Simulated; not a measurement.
Values are calculated unless marked as measured or tabulated.
Lu48+, configuration [Ar] 3d5 (the NIST ground configuration).

Level of theory: Dirac Kohn-Sham, PBE, spin-unpolarised, spherical densities, finite nucleus; open shells fill j = l - 1/2 first; Fermi nuclear charge, rms radius 5.37 fm (a radial shooting solver on a logarithmic mesh with Libxc functionals).

Energy parts (hartree):
total: -12637.1209
kinetic: 14275.8128
electron-nucleus: -28689.2336
Hartree: 1973.4953
exchange-correlation: -197.1953

Orbitals (lengths in bohr, moments of r in powers of bohr):
1s1/2: occ. 2; eigenvalue (hartree) -2426.655; <r^2> 0.0005121; <r> 0.01932; small-component weight 7.11e-02
2s1/2: occ. 2; eigenvalue (hartree) -498.5037; <r^2> 0.007775; <r> 0.08083; small-component weight 1.62e-02
2p1/2: occ. 2; eigenvalue (hartree) -481.3398; <r^2> 0.005574; <r> 0.06705; small-component weight 1.62e-02
2p3/2: occ. 4; eigenvalue (hartree) -439.8684; <r^2> 0.006750; <r> 0.07453; small-component weight 1.48e-02
3s1/2: occ. 2; eigenvalue (hartree) -182.6029; <r^2> 0.04700; <r> 0.2028; small-component weight 5.79e-03
3p1/2: occ. 2; eigenvalue (hartree) -175.5728; <r^2> 0.04272; <r> 0.1918; small-component weight 5.73e-03
3p3/2: occ. 4; eigenvalue (hartree) -165.6691; <r^2> 0.04808; <r> 0.2039; small-component weight 5.36e-03
3d3/2: occ. 4; eigenvalue (hartree) -154.7315; <r^2> 0.03624; <r> 0.1766; small-component weight 5.19e-03
3d5/2: occ. 1; eigenvalue (hartree) -152.4685; <r^2> 0.03767; <r> 0.1804; small-component weight 5.09e-03

The highest occupied level is 3d5/2 at -4148.9 eV. The density falls to 0.001 e/bohr^3 at r = 0.64 bohr. The electron density at the nucleus is 1.108e+06 e/bohr^3. Summed over all electrons, <r^2> = 0.6091 bohr^2, which gives a Langevin (diamagnetic) susceptibility term of -0.482 x 10^-6 cm^3/mol. For comparison, the ionisation energy in NIST's Atomic Spectra Database is 4211 eV (theoretical). In exact Kohn-Sham theory the highest level is minus the ionisation energy, but local and semilocal functionals leave it too shallow, through self-interaction and a potential that decays too fast; potentials with the right tail come closer.

Beside tabulated values, note that spin-unpolarised runs miss the spin-polarisation part of the exchange energy of open shells.

Time and hardware: the calculation behind this took 0.07 s on one thread (processor not recorded).
